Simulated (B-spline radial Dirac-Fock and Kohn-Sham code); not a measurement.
**Subshell cross sections of Db⁵⁺, photon energy 4350 eV**

System: the Db⁵⁺ ion, [Rn] 5f14 (predicted ground configuration).

These are calculated numbers from a B-spline atomic structure program; the model is Dirac-Hartree-Slater photoionisation with all multipoles and Dirac-Fock thresholds. The asymmetry parameter β is from the dipole term alone. Kinetic energies are from the vacuum level.

The last column is dσ/dΩ = σ/(4π) · [1 − (β/2) P₂(cos θ)] at θ = 90° from the beam of unpolarised light.

| subshell | electrons | binding (eV) | kinetic (eV) | σ (kb) | β | dσ/dΩ (kb/sr) |
| --- | --- | --- | --- | --- | --- | --- |
| 4s | 2 | 2418.1 | 1931.9 | 7.04 | 1.31 | 0.744 |
| 4p1/2 | 2 | 2196.9 | 2153.1 | 7.80 | 1.39 | 0.837 |
| 4p3/2 | 4 | 1695.7 | 2654.3 | 28.0 | 1.35 | 2.98 |
| 4d3/2 | 4 | 1352.3 | 2997.7 | 34.8 | 1.19 | 3.60 |
| 4d5/2 | 6 | 1266.1 | 3083.9 | 47.9 | 1.35 | 5.10 |
| 4f5/2 | 6 | 813.2 | 3536.8 | 25.8 | 1.09 | 2.61 |
| 4f7/2 | 8 | 789.2 | 3560.8 | 31.6 | 1.07 | 3.18 |
| 5s | 2 | 635.6 | 3714.4 | 2.41 | 1.43 | 0.260 |
| 5p1/2 | 2 | 540.2 | 3809.8 | 2.63 | 1.62 | 0.294 |
| 5p3/2 | 4 | 407.2 | 3942.8 | 7.77 | 1.50 | 0.851 |
| 5d3/2 | 4 | 266.8 | 4083.2 | 7.76 | 1.34 | 0.825 |
| 5d5/2 | 6 | 247.1 | 4102.9 | 10.4 | 1.43 | 1.13 |
| 5f5/2 | 6 | 85.75 | 4264.3 | 3.67 | 1.13 | 0.374 |
| 5f7/2 | 8 | 82.49 | 4267.5 | 4.41 | 1.09 | 0.446 |
| 6s | 2 | 148.7 | 4201.3 | 0.554 | 1.46 | 0.0602 |
| 6p1/2 | 2 | 115.3 | 4234.7 | 0.534 | 1.66 | 0.0601 |
| 6p3/2 | 4 | 89.94 | 4260.1 | 1.37 | 1.53 | 0.151 |

Branching ratios of the spin-orbit partners (statistical value in brackets): 4p 3.59 (2.00), 4d 1.37 (1.50), 4f 1.22 (1.33), 5p 2.96 (2.00), 5d 1.34 (1.50), 5f 1.20 (1.33), 6p 2.57 (2.00).

Run: 5.8 s of CPU time on 1 thread of Neoverse-V1 (shared host), peak memory 0.47 GiB.
